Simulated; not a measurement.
Values are calculated unless marked as measured or tabulated.
Charge is removed step by step from the 6s down level of neutral plutonium, starting from [Xe] 4f14 5d10 5f6 6s(up 1, down 1) 6p6 7s2. Level of theory: scalar-relativistic Kohn-Sham, PBE, spin-polarised, spherical densities, finite nucleus; open shells are filled with parallel spins first (spin-orbit coupling, left out, can overturn this in heavy ions); Fermi nuclear charge, rms radius 5.8948 fm (a radial shooting solver on a logarithmic mesh with Libxc functionals).

[
 {"removed (e)": "0", "E - E(0) (eV)": "0.000", "eigenvalue (eV)": "-46.707", "E minus straight line (eV)": "0.000"},
 {"removed (e)": "0.1", "E - E(0) (eV)": "4.710", "eigenvalue (eV)": "-47.618", "E minus straight line (eV)": "-0.443"},
 {"removed (e)": "0.2", "E - E(0) (eV)": "9.512", "eigenvalue (eV)": "-48.557", "E minus straight line (eV)": "-0.794"},
 {"removed (e)": "0.3", "E - E(0) (eV)": "14.410", "eigenvalue (eV)": "-49.520", "E minus straight line (eV)": "-1.049"},
 {"removed (e)": "0.4", "E - E(0) (eV)": "19.405", "eigenvalue (eV)": "-50.506", "E minus straight line (eV)": "-1.207"},
 {"removed (e)": "0.5", "E - E(0) (eV)": "24.500", "eigenvalue (eV)": "-51.511", "E minus straight line (eV)": "-1.265"},
 {"removed (e)": "0.6", "E - E(0) (eV)": "29.696", "eigenvalue (eV)": "-52.535", "E minus straight line (eV)": "-1.221"},
 {"removed (e)": "0.7", "E - E(0) (eV)": "34.996", "eigenvalue (eV)": "-53.575", "E minus straight line (eV)": "-1.075"},
 {"removed (e)": "0.8", "E - E(0) (eV)": "40.400", "eigenvalue (eV)": "-54.631", "E minus straight line (eV)": "-0.823"},
 {"removed (e)": "0.9", "E - E(0) (eV)": "45.911", "eigenvalue (eV)": "-55.701", "E minus straight line (eV)": "-0.465"},
 {"removed (e)": "1", "E - E(0) (eV)": "51.529", "eigenvalue (eV)": "-56.785", "E minus straight line (eV)": "0.000"}
]

Removing the whole electron costs 51.529 eV by Delta-SCF, against 46.707 eV from minus the eigenvalue at the starting occupation. Slater's transition state (half an electron removed) gives 51.511 eV. Integrating minus the eigenvalue over the occupation (Janak's theorem) gives 51.589 eV. In this scalar-relativistic scheme the density is built from large components alone, so the theorem holds only approximately. The mean slope of the eigenvalue, de/dn, is 10.1 eV per electron.

Run times: 11 timed runs behind this took 0.33 to 0.36 s of wall time each (median 0.33 s), on one thread (processor not recorded).
